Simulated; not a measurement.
Consider the ligand exchange at the Si–C bond: `O=C(O)[SiH2][SeH]` + CH₃SH → `CS[SiH2][SeH]` + `O=CO`.

Calculated with an electronic-structure code (gas phase, PBE0-D4/def2-TZVP geometries, no zero-point term in ΔE). CBS: MP2 limit from def2 TZ/QZ plus the TZ coupled-cluster correction, frozen cores. This one scheme is used for every species. Functionals use def2-TZVPP. B3LYP here is the variant with VWN-RPA as its local correlation; programs differ in this. For Se outer-core shells are correlated without core-valence functions, which leaves a few kJ/mol of doubt a bond. Scalar relativity is left out up to krypton. One conformer a species, not always the lowest.

**Question.** Is it downhill or uphill in electronic energy at CCSD(T)/CBS, and by how much? (Best estimate.)

**Answer.** The calculation gave: Downhill: ΔE = -77.4 kJ/mol.

**Question.** What do these levels give: PBE0-D4, ωB97M-V, B2PLYP, PBE, B3LYP, HF/def2-TZVPP, MP2/def2-TZVPP, CCSD(T)/def2-TZVPP, HF/def2-QZVPP, MP2/def2-QZVPP, HF/CBS(def2), CCSD/CBS(def2)? (Estimate.)

**Answer.** The program gave: PBE0-D4 -80.8, ωB97M-V -75.4, B2PLYP -74.2, PBE -74.5, B3LYP -70.0, HF/def2-TZVPP -74.5, MP2/def2-TZVPP -82.2, CCSD(T)/def2-TZVPP -74.8, HF/def2-QZVPP -73.9, MP2/def2-QZVPP -83.5, HF/CBS(def2) -73.8, CCSD/CBS(def2) -76.7 kJ/mol.

Largest T1 diagnostic among the species: 0.016.

From PBE to PBE0 (25 % exact exchange), in def2-TZVPP and without D4, ΔE moves by −3.6 kJ/mol. The D4 term adds −5.1 kJ/mol with B3LYP and −2.7 kJ/mol with PBE0; it sums over pairs of atoms, weighted by their polarisabilities, and B3LYP, whose exchange is more repulsive, gets the larger term.

Wall times of runs on species here (5 to 10 atoms): B97M-V/def2-TZVPP single point (2 runs), 0.9 to 3.7 s each; wB97M-V/def2-TZVPP single point (4 runs), 1.1 to 14 s each; PBE0-D4/def2-TZVP relaxation (4 runs), 2.7 s to 2.8 min each; CCSD(T)/def2-QZVPP single point (2 runs), 14 s to 8 min each. They ran on 2 to 4 threads of various AMD EPYC, Arm Neoverse and Intel Xeon processors. The hosts were shared with other jobs. The program was a development build.
